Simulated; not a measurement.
Consider the ligand exchange at the Si–F bond: `N#C[SiH](F)Cl` + CH₃OH → `CO[SiH](Cl)C#N` + H–F.

Program: an electronic-structure code. Geometries: PBE0-D4/def2-TZVP. ΔE: electronic, gas phase. CCSD(T)/CBS adds triple-zeta CCSD(T) − MP2 to the extrapolated MP2 energy (def2 sets, frozen cores). This one scheme is used for every species. DFT in def2-TZVPP. B3LYP here is the variant with VWN-RPA as its local correlation; programs differ in this. HSE06 is defined as in plane-wave codes. Each species was taken in one conformer, which may not be the lowest.

`N#C[SiH](F)Cl`:

Cartesian coordinates in Å:
```
N -1.329 -2.063 0.028
C -0.680 -1.113 0.007
Si 0.366 0.400 0.037
F 1.348 0.309 -1.197
Cl -0.839 2.004 -0.160
H 1.135 0.462 1.285
```

CH₃OH:

Cartesian coordinates in Å:
```
C 0.351 0.063 0.006
O -0.992 0.239 -0.385
H 0.942 0.797 -0.541
H 0.731 -0.935 -0.243
H 0.500 0.237 1.079
H -1.532 -0.400 0.084
```

`CO[SiH](Cl)C#N`:

```xyz
10

C    -0.591   -1.223    0.816
O    -0.163    0.113    1.024
Si    0.670    1.020   -0.016
Cl    2.494    0.231   -0.464
C    -0.248    1.087   -1.622
N    -0.850    1.116   -2.604
H    -1.211   -1.506    1.666
H     0.266   -1.898    0.757
H    -1.182   -1.307   -0.101
H     0.814    2.368    0.544
```

H–F:

Cartesian coordinates in Å:
```
F 0.151 -0.283 -0.329
H -0.151 0.283 0.329
```

| level | ΔE (kJ/mol) | difference from CCSD(T)/CBS |
| --- | --- | --- |
| LDA (SPW92) | 19.8 | -0.1 |
| PBE-D4 | 22.6 | 2.7 |
| revPBE-D4 | 19.7 | -0.2 |
| r2SCAN-D4 | 25.6 | 5.7 |
| B97M-V | 29.8 | 9.9 |
| PBE0-D4 | 21.2 | 1.3 |
| B3LYP-D4 | 22.1 | 2.2 |
| r2SCANh-D4 | 24.7 | 4.8 |
| r2SCAN0-D4 | 23.3 | 3.4 |
| BHLYP-D4 | 21.9 | 2.0 |
| CAM-B3LYP-D4 | 23.9 | 4.0 |
| ωB97X-V | 23.9 | 4.0 |
| ωB97M-V | 23.4 | 3.5 |
| B2PLYP | 26.7 | 6.8 |
| PBE-QIDH | 21.6 | 1.7 |
| PBE | 28.9 | 9.0 |
| revPBE | 32.5 | 12.6 |
| BLYP | 34.9 | 15.0 |
| r2SCAN | 27.5 | 7.6 |
| PBE0 | 26.8 | 6.9 |
| B3LYP | 31.9 | 12.0 |
| r2SCANh | 26.7 | 6.8 |
| r2SCAN0 | 25.6 | 5.7 |
| HSE06 | 26.6 | 6.7 |
| BHLYP | 30.1 | 10.2 |
| CAM-B3LYP | 29.9 | 10.0 |
| LC-ωPBE | 26.9 | 7.0 |
| RPA@PBE/def2-TZVPP | 23.1 | 3.2 |
| HF/def2-SVP | 27.7 | 7.8 |
| MP2/def2-SVP | 20.7 | 0.8 |
| CCSD/def2-SVP | 24.2 | 4.3 |
| CCSD(T)/def2-SVP | 23.0 | 3.1 |
| MP2/def2-TZVPP | 17.2 | -2.7 |
| SCS-MP2/def2-TZVPP | 21.7 | 1.8 |
| CCSD/def2-TZVPP | 22.8 | 2.9 |
| CCSD(T)/def2-TZVPP | 20.8 | 0.9 |
| HF/def2-QZVPP | 32.9 | 13.0 |
| MP2/def2-QZVPP | 17.1 | -2.8 |
| SCS-MP2/def2-QZVPP | 21.6 | 1.7 |
| MP2/CBS(def2) | 16.4 | -3.5 |
| CCSD(T)/CBS | 19.9 | 0 |

(1) What do rigid-rotor, harmonic-oscillator terms from PBE0-D4/def2-TZVP frequencies (298.15 K, 1 bar) make of the CCSD(T)/CBS value? (An estimate is asked.)

Largest T1 diagnostic among the species: 0.012.

Results:

(1) The calculation gave: ΔZPE = -5.1 kJ/mol, ΔH = +18.0 kJ/mol, ΔS = -16 J/(mol·K), ΔG = +22.7 kJ/mol.

Leaving LDA and LC-ωPBE aside and taking each functional with its dispersion term where it has one, the values spread over 10.1 kJ/mol, from revPBE-D4 to B97M-V. LDA lies −9.1 kJ/mol from PBE without D4. In def2-TZVPP, CCSD(T) changes the Hartree–Fock value by −11.1 kJ/mol (the triples alone add −2.1 kJ/mol) and MP2 changes it by −14.7 kJ/mol. From BLYP to BHLYP (50 % exact exchange), in def2-TZVPP and without D4, ΔE moves by −4.8 kJ/mol.

CCSD(T)/CBS has its own doubt, a few kJ/mol and more with outer-core shells, so smaller differences from it don't rank the levels.

Wall-clock times of runs on species here (2 to 10 atoms): CCSD(T)/def2-SVP single point (4 runs), 0.15 to 7.5 s each; BHLYP-D4/def2-TZVPP single point (4 runs), 0.2 to 4.1 s each; r2SCANh-D4/def2-TZVPP single point (4 runs), 0.45 to 6.5 s each; B97M-V/def2-TZVPP single point (4 runs), 0.45 to 12 s each; PBE0-D4/def2-TZVP relaxation (4 runs), 0.76 to 60 s each; PBE0-D4/def2-TZVP vibrational analysis (4 runs), 1.2 s to 3 min each. They ran on 2 to 4 threads of Arm Neoverse V1 (where recorded). Some hosts were shared, and the program was a development build.
